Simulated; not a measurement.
All-electron atom: As in [Ar] 3d10 4s2 4p3. Calculated with a radial shooting solver on a logarithmic mesh with Libxc functionals: scalar-relativistic Kohn-Sham, OLYP, spin-unpolarised, spherical densities, finite nucleus; Fermi nuclear charge, rms radius 4.0968 fm.

Local quantities along the radius. ELF = 1/(1 + alpha^2) is the electron localisation function; alpha = (tau - tau_W)/tau_unif compares the Pauli kinetic energy density with that of the uniform gas; 4 pi r^2 rho is in e/bohr; s = |grad rho|/(2 (3 pi^2)^(1/3) rho^(4/3)) is the reduced gradient; r v_xc is r times the local exchange-correlation potential (hartree bohr). tau is taken from the large components.

| r (bohr) | ELF | alpha | 4 pi r^2 rho | s | r v_xc |
|---|---|---|---|---|---|
| 0.003459 | 1.000 | 0.02020 | 3.411 | 0.4742 | -0.1134 |
| 0.003963 | 1.000 | 0.02095 | 4.296 | 0.4682 | -0.1266 |
| 0.004577 | 1.000 | 0.02198 | 5.456 | 0.4640 | -0.1423 |
| 0.005244 | 0.999 | 0.02321 | 6.798 | 0.4622 | -0.1589 |
| 0.006008 | 0.999 | 0.02476 | 8.417 | 0.4624 | -0.1774 |
| 0.006883 | 0.999 | 0.02673 | 10.35 | 0.4647 | -0.1977 |
| 0.007886 | 0.999 | 0.02922 | 12.61 | 0.4690 | -0.2200 |
| 0.009107 | 0.999 | 0.03262 | 15.39 | 0.4760 | -0.2457 |
| 0.01043 | 0.999 | 0.03680 | 18.36 | 0.4852 | -0.2720 |
| 0.01195 | 0.998 | 0.04229 | 21.64 | 0.4970 | -0.3000 |
| 0.0137 | 0.998 | 0.04963 | 25.14 | 0.5119 | -0.3295 |
| 0.01582 | 0.996 | 0.06031 | 28.95 | 0.5312 | -0.3620 |
| 0.01812 | 0.994 | 0.07451 | 32.45 | 0.5534 | -0.3933 |
| 0.02076 | 0.991 | 0.09481 | 35.63 | 0.5798 | -0.4243 |
| 0.02379 | 0.985 | 0.1246 | 38.22 | 0.6107 | -0.4541 |
| 0.02725 | 0.972 | 0.1695 | 39.97 | 0.6457 | -0.4813 |
| 0.03147 | 0.944 | 0.2438 | 40.70 | 0.6861 | -0.5054 |
| 0.03606 | 0.888 | 0.3549 | 40.24 | 0.7237 | -0.5215 |
| 0.04131 | 0.783 | 0.5272 | 38.80 | 0.7534 | -0.5293 |
| 0.04733 | 0.621 | 0.7811 | 36.74 | 0.7617 | -0.5283 |
| 0.05422 | 0.449 | 1.109 | 34.65 | 0.7301 | -0.5214 |
| 0.06262 | 0.326 | 1.438 | 33.20 | 0.6375 | -0.5223 |
| 0.07174 | 0.292 | 1.558 | 33.24 | 0.5072 | -0.5542 |
| 0.08219 | 0.336 | 1.407 | 35.02 | 0.3813 | -0.6162 |
| 0.09417 | 0.451 | 1.104 | 38.38 | 0.3054 | -0.6840 |
| 0.1079 | 0.599 | 0.8189 | 42.51 | 0.2913 | -0.7504 |
| 0.1246 | 0.724 | 0.6180 | 46.28 | 0.3282 | -0.8178 |
| 0.1427 | 0.785 | 0.5238 | 47.78 | 0.3937 | -0.8727 |
| 0.1635 | 0.792 | 0.5131 | 46.27 | 0.4773 | -0.9099 |
| 0.1874 | 0.734 | 0.6020 | 41.77 | 0.5682 | -0.9190 |
| 0.2147 | 0.582 | 0.8471 | 35.46 | 0.6427 | -0.8909 |
| 0.2479 | 0.361 | 1.331 | 29.03 | 0.6437 | -0.8290 |
| 0.284 | 0.243 | 1.764 | 25.28 | 0.5125 | -0.8060 |
| 0.3254 | 0.265 | 1.665 | 24.75 | 0.3199 | -0.8843 |
| 0.3728 | 0.416 | 1.184 | 26.80 | 0.2159 | -0.9790 |
| 0.4271 | 0.609 | 0.8016 | 29.57 | 0.2269 | -1.067 |
| 0.4933 | 0.734 | 0.6023 | 30.94 | 0.3041 | -1.148 |
| 0.5651 | 0.774 | 0.5398 | 29.44 | 0.4028 | -1.192 |
| 0.6475 | 0.762 | 0.5588 | 25.29 | 0.5176 | -1.196 |
| 0.7418 | 0.697 | 0.6592 | 19.62 | 0.6492 | -1.152 |
| 0.8499 | 0.566 | 0.8757 | 13.91 | 0.7927 | -1.059 |
| 0.9815 | 0.373 | 1.298 | 9.047 | 0.9238 | -0.9231 |
| 1.124 | 0.229 | 1.837 | 6.017 | 0.9537 | -0.8014 |
| 1.288 | 0.185 | 2.098 | 4.332 | 0.8412 | -0.7345 |
| 1.476 | 0.252 | 1.721 | 3.519 | 0.6827 | -0.7640 |
| 1.705 | 0.449 | 1.108 | 3.071 | 0.6185 | -0.8286 |
| 1.953 | 0.638 | 0.7528 | 2.698 | 0.6724 | -0.8649 |
| 2.237 | 0.724 | 0.6182 | 2.239 | 0.8031 | -0.8662 |
| 2.563 | 0.719 | 0.6258 | 1.709 | 0.9953 | -0.8184 |
| 2.937 | 0.645 | 0.7417 | 1.185 | 1.251 | -0.7165 |
| 3.392 | 0.505 | 0.9910 | 0.7256 | 1.601 | -0.5860 |
| 3.886 | 0.343 | 1.385 | 0.4182 | 2.026 | -0.4995 |
| 4.452 | 0.200 | 1.998 | 0.2234 | 2.592 | -0.4719 |
| 5.1 | 0.102 | 2.962 | 0.1104 | 3.413 | -0.4854 |
| 5.843 | 0.045 | 4.583 | 0.04960 | 4.718 | -0.4996 |
| 6.749 | 0.016 | 7.906 | 0.01846 | 7.124 | -0.4669 |
| 7.732 | 0.005 | 14.84 | 0.006106 | 11.27 | -0.3840 |
| 8.858 | 0.001 | 32.01 | 0.001649 | 19.11 | -0.2772 |

On this mesh the ELF has minima near r = 0.072, 0.28, 1.3 bohr, which separate the shells, and maxima near 0.16 (0.79), 0.57 (0.77), 2.2 (0.72).

Time and hardware: the run behind this took 0.11 s on one thread (processor not recorded).
